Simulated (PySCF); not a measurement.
**Bonding in `NC(=O)C1[SiH2]C[SiH2]1`**

C₃H₉NOSi₂.
Numbering: `[NH2:1][C:2](=[O:3])[CH:4]1[SiH2:5][CH2:6][SiH2:7]1` (hydrogens: H8, H9 on N1; H10 on C4; H11, H12 on Si5; H13, H14 on C6; H15, H16 on Si7)

Geometry (PBE0-D3(BJ)/def2-SVP, Å), atoms numbered from 1 in this order:
```xyz
16
C3H9NOSi2 angstrom
N      2.671   -0.527    0.185
C      1.409   -0.372   -0.286
O      1.130   -0.567   -1.463
C      0.362    0.055    0.692
Si    -1.216   -1.014    0.408
C     -1.932    0.258   -0.799
Si    -0.668    1.481   -0.096
H      2.910   -0.375    1.153
H      3.389   -0.818   -0.465
H      0.710    0.188    1.725
H     -0.960   -2.396   -0.090
H     -2.007   -1.078    1.677
H     -3.001    0.504   -0.748
H     -1.651   -0.012   -1.829
H      0.086    2.347   -1.048
H     -1.259    2.326    0.989
```

Bond orders from the PBE0/pcSseg-1 density (PySCF). Geometry: PBE0-D3(BJ)/def2-SVP, one conformer, isolated molecule.

(1) How far do the computed orders between heavy atoms stray from the drawn ones?

(2) Set the Mayer orders of the bonds between heavy atoms beside their lengths.

Results:

(1) The largest departure is 0.215, at N1–C2 (drawn single, 1.215). Drawn single, order above 1.12: N1–C2 (1.215). Drawn single, order below 0.88: C4–Si5 (0.821) and Si7–C4 (0.820).

(2) 
```json
{"bond": "N1–C2", "drawn as": "single", "length (Å)": "1.356", "Mayer order": "1.215"}
{"bond": "C2–O3", "drawn as": "double", "length (Å)": "1.225", "Mayer order": "1.839"}
{"bond": "C2–C4", "drawn as": "single", "length (Å)": "1.494", "Mayer order": "0.945"}
{"bond": "C4–Si5", "drawn as": "single", "length (Å)": "1.927", "Mayer order": "0.821"}
{"bond": "Si5–C6", "drawn as": "single", "length (Å)": "1.894", "Mayer order": "0.922"}
{"bond": "C6–Si7", "drawn as": "single", "length (Å)": "1.894", "Mayer order": "0.923"}
{"bond": "Si7–C4", "drawn as": "single", "length (Å)": "1.928", "Mayer order": "0.820"}
```

Bonds between the same two heavy elements. C–Si: lowest Si7–C4 and C4–Si5 (0.820, 1.928 Å), highest C6–Si7 and Si5–C6 (0.923, 1.894 Å). Bonds named together lie within 0.004.

And the bonds to hydrogen?

H–N: 0.93 to 0.94 (2 bonds); C–H: 0.92 to 0.94 (3 bonds); H–Si: 0.95 (4 bonds).

Sum the orders of all bonds at each heavy atom with more than one neighbour and set the sums beside the valence in the SMILES.

N1 3.080 (drawn 3), C2 3.999 (drawn 4), C4 3.529 (drawn 4), Si5 3.638 (drawn 4), C6 3.707 (drawn 4), Si7 3.639 (drawn 4). Orders between atoms that aren't bonded are not in these sums.

Mayer orders depend on the basis set.

Timing: the PBE0/pcSseg-1 NMR shielding run behind this (16 atoms in its input) took 15 s on one thread of AMD EPYC 9R45, with a peak memory of 0.86 GiB. The host was shared with other jobs.
